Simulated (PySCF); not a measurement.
Match each property card to its molecule.

Structures:
1. `[H][Ga]([H])([H])<-[NH2]C`
2. `C#C[SiH3]`
3. `C[C@@H]1CC[O+]([GaH3-])C1`
4. `CNC(=O)C(F)(F)F`

Card P (geometry PBE0-D3(BJ)/def2-SVP):
- Rotational constants A, B, C: 21.520, 3.217, 3.021 GHz
- Static isotropic polarisability (PBE0/def2-SVPD): 59.2 au
- Isotropic shieldings of nuclei other than C and H, by class (GIAO B3LYP/pcSseg-1 (pcSseg-2 on Ga)): 224 (1 N), 1488 (1 Ga) ppm
- HOMO energy (PBE0/def2-SVPD): -7.44 eV
- Lowest singlet excitation (TDDFT PBE0/def2-SVPD): 6.13 eV (202 nm, f = 0.020)
- Largest of the computed one-bond spin–spin couplings (means over like bonds) (PBE/pcJ-1 (pcSseg-1 on Ga), spin–dipole term left out for some pairs): 13C–1H +131.9 (×3), 15N–1H -64.9 (×2), 15N–13C -3.3 Hz

Card Q (geometry PBE0-D3(BJ)/def2-SVP):
- Rotational constants A, B, C: 84.548, 4.773, 4.773 GHz
- Static isotropic polarisability (wB97X-D/def2-SVPD): 50.7 au
- HOMO energy (wB97X-D/def2-SVPD): -10.17 eV
- 13C chemical shifts (computed TMS as zero) by class (GIAO PBE0/pcSseg-1): 106.2 (1 C), 80.9 (1 C) ppm
- Lowest singlet excitation (TDDFT wB97X-D/def2-SVPD): 6.03 eV (206 nm, f = 0.000)
- Point group: C3v

Card R (geometry PBE0-D3(BJ)/def2-SVP):
* Rotational constants A, B, C: 2.961, 1.044, 0.930 GHz
* Static isotropic polarisability (wB97X-D/def2-SVPD): 94.7 au
* Lowest triplet excitation (Tamm–Dancoff) (TDA wB97X-D/def2-SVPD): 6.18 eV
* HOMO energy (wB97X-D/def2-SVPD): -9.29 eV
* Dipole moment (wB97X-D/def2-SVPD): 4.76 D

Card S (geometry PBE0-D3(BJ)/def2-TZVP):
* Rotational constants A, B, C: 3.563, 1.478, 1.288 GHz
* Isotropic shieldings of nuclei other than C and H, by class (GIAO B97-2/pcSseg-2): 147 (1 N), -43 (1 O), 265 (3 F) ppm
* Dipole moment (B97-2/pcSseg-2): 4.26 D
* HOMO energy (B97-2/pcSseg-2): -7.95 eV

All species are isolated and taken at one optimised geometry, non-relativistic unless stated. Electronic properties by PySCF. NMR classes are plain means over equivalent atoms (diastereotopic ones count apart unless rotation or inversion swaps them), as if these changed places fast.

Problem. Which card belongs to which structure?

Solution. P = 1, Q = 2, R = 3, S = 4. What ties each card to its structure:
- 1 (card P), CH8GaN, monoisotopic mass 103.0 u, 3 heavy atoms: an asymmetric top with C = 3.021 GHz; polarisability 59.2 au for 52 electrons.
- 2 (card Q), C2H4Si, monoisotopic mass 56.0 u, 3 heavy atoms: 2 C in 2 classes; point group C3v; the least shielded carbon (106.2 ppm) is a terminal alkyne carbon; a prolate symmetric top with C = 4.773 GHz, the highest such constant on the cards; polarisability 50.7 au for 30 electrons.
- 3 (card R), C5H13GaO, monoisotopic mass 158.0 u, 7 heavy atoms: an asymmetric top with C = 0.930 GHz, the lowest such constant on the cards; polarisability 94.7 au for 82 electrons; dipole 4.76 D.
- 4 (card S), C3H4F3NO, monoisotopic mass 127.0 u, 8 heavy atoms: an asymmetric top with C = 1.288 GHz; dipole 4.26 D.

Cost: 11 timed runs behind this (inputs of 7 to 20 atoms) took 3.2 s to 12 min of wall time each (median 13 s), on one thread of Arm Neoverse V2 or Intel Xeon at 2.5 GHz (where recorded). Among them: PBE0/pcSseg-1 NMR shielding (7 atoms), 3.2 s; B3LYP/pcSseg-1 Ga:pcSseg-2 NMR shielding (11 atoms), 6.9 s; TDDFT PBE0/def2-SVPD (11 atoms), 13 s; PBE0-D3(BJ)/def2-SVP geometry optimisation (3 runs, 7 to 20 atoms), 4.3 s to 7.8 min each; TDDFT wB97X-D/def2-SVPD (2 runs, 7 to 20 atoms), 7 s to 12 min each; PBE0-D3(BJ)/def2-TZVP geometry optimisation (12 atoms), 10 min. This isn't a like-for-like benchmark. Some hosts were shared with other jobs, which can slow a run.
